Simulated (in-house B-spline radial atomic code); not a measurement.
Ionising the berkelium ion Bk⁺ with different functionals

Computed with an all-electron radial atomic-structure program (B-spline basis): four-component Dirac-Coulomb Hamiltonian, Fermi nucleus of rms radius 5.81532 fm, spin-restricted, spherical fractional occupations for the functionals. The ionisation energy is the difference of two self-consistent energies, [Rn] 5f9 7s1 → [Rn] 5f9, without Breit or QED terms; ε is the level of the shell that loses the electron (mean over j).

Hybrids are left out here: with spherical fractional occupations of an open shell their exact exchange keeps a self-interaction that integer-occupation calculations don't have.

```
           method  rung  ΔSCF (eV)  -ε(7s) (eV)
         LDA VWN5   LDA      12.43         9.54
 relativistic LDA   LDA          ?            ?
         LDA PW92   LDA      12.43         9.54
LDA exchange-only   LDA      11.51         8.62
              PBE   GGA      12.17         9.24
           PBEsol   GGA      12.09         9.24
             BLYP   GGA      12.30         9.30
             RPBE   GGA      12.09         9.09
             PW91   GGA      12.22         9.27
             BP86   GGA      12.23         9.44
             AM05   GGA          ?            ?
             OLYP   GGA      11.97         8.84
```

Problem. What does AM05 give?

Solution. ΔSCF 12.05 eV, and -ε(7s) = 9.20 eV.

Problem. What does relativistic LDA give?

Solution. ΔSCF 12.38 eV, and -ε(7s) = 9.51 eV.

Problem. How do they compare with the NIST value?

Solution. NIST lists 11.9 eV ± 0.4 (semi-empirical, ground level to ground level). Errors run from -0.39 to +0.53 eV; all lie within about twice that uncertainty, so the table can't rank the methods.

Timing: 12 timed runs behind this took 2.9 to 3.2 s of wall time each (median 3 s), on one thread (processor not recorded).
